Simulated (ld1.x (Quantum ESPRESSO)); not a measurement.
zinc RRKJ: all-electron and pseudo phase curves

```json
{
  "Element": "Zn",
  "Generator": "ld1.x (Quantum ESPRESSO) 7.5",
  "Type": "norm-conserving RRKJ (Kleinman–Bylander form)",
  "Functional": "PBEsol",
  "Relativity": "scalar-relativistic",
  "Frozen core": "[Ar]",
  "Valence charge": "12",
  "Reference configuration": "3d10 4s1.5 4p0 (charge +0.5)",
  "Partial waves": "4p (bound, empty): rc 2.90 bohr; 3d (bound): rc 0.85 bohr; 4s (bound): rc 2.20 bohr",
  "Local potential": "the s channel",
  "Core correction": "a·sin(br)/r model core inside 0.50 bohr"
}
```

The phase is arctan(r·u′/u) with u = r·R(r), unwrapped; energies in Ry, scanned from -3 to 5 Ry. A pole is an energy at which the radial function vanishes at the test radius. The pseudo phase is shifted by a multiple of π to meet the all-electron one at the reference energy, and phase errors are pseudo minus all-electron; the curves can meet again beyond the range given. Levels narrower than the energy grid can be missing from the lists of poles.

```csv
channel,radius (bohr),reference energy (Ry),"poles, all-electron","poles, pseudo",unbroken range about the reference energy with phases within 0.05 rad,phase error 1 Ry above the reference energy (rad)
s,3.13,-0.72,"-0.14, 4.71","-0.15, 3.99",below 1.2,-0.004
p,3.13,-0.31,0.69,0.69,the whole range,+0.000
d,3.13,-1.09,"-1.06, 2.23","-1.06, 2.58",below 0.2,+0.015
```

Phases in the p channel:

| E (Ry) | all-electron | pseudo |
| --- | --- | --- |
| -3.00 | 1.366 | 1.366 |
| -2.52 | 1.342 | 1.342 |
| -2.04 | 1.306 | 1.306 |
| -1.56 | 1.247 | 1.247 |
| -1.08 | 1.122 | 1.122 |
| -0.60 | 0.679 | 0.679 |
| -0.12 | -0.964 | -0.964 |
| 0.36 | -1.456 | -1.456 |
| 0.84 | -1.607 | -1.606 |
| 1.32 | -1.705 | -1.705 |
| 1.80 | -1.819 | -1.818 |
| 2.28 | -2.043 | -2.038 |
| 2.76 | -2.904 | -2.877 |
| 3.24 | -4.152 | -4.139 |
| 3.72 | -4.460 | -4.455 |
| 4.20 | -4.574 | -4.571 |
| 4.68 | -4.637 | -4.634 |

Time and hardware: the calculation behind this took 2 s of wall time on one thread (processor not recorded).
